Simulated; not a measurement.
Reaction (silylene formation by 1,1-elimination): `O[SiH](Cl)CCl` → `ClCCl` + `O[SiH]`

Program: an electronic-structure code. Geometries: PBE0-D4/def2-TZVP. ΔE: electronic, gas phase. CCSD(T)/CBS adds triple-zeta CCSD(T) − MP2 to the extrapolated MP2 energy (def2 sets, frozen cores). This one scheme is used for every species. DFT in def2-TZVPP. B3LYP here is the variant with VWN-RPA as its local correlation; programs differ in this. Each species was taken in one conformer, which may not be the lowest.

CCSD(T)/CBS gives +369.8 kJ/mol.

(1) Another level gave +358.8 kJ/mol. Which?
A. ωB97X-V/def2-TZVPP
B. r2SCAN/def2-TZVPP
C. B3LYP-D4/def2-TZVPP
D. B3LYP/def2-TZVPP

Largest T1 diagnostic among the species: 0.016.

Answers

(1) C. B3LYP-D4 358.8, r2SCAN 382.7, ωB97X-V 375.0, B3LYP 340.4 kJ/mol.

From PBE to PBE0 (25 % exact exchange), in def2-TZVPP and without D4, ΔE moves by +21.9 kJ/mol. The D4 term adds +18.4 kJ/mol with B3LYP and +10.1 kJ/mol with PBE0; it sums over pairs of atoms, weighted by their polarisabilities, and B3LYP, whose exchange is more repulsive, gets the larger term.

CCSD(T)/CBS has its own doubt, a few kJ/mol and more with outer-core shells, so smaller differences from it don't rank the levels.

Wall times of runs on species here (4 to 9 atoms): PBE0-D4/def2-TZVPP single point (3 runs), 0.3 to 6 s each; PBE0-D4/def2-TZVP vibrational analysis (2 runs), 6 to 12 s each. They ran on 4 threads of Arm Neoverse N1 or Arm Neoverse V2. The hosts were shared with other jobs. The program was a development build.
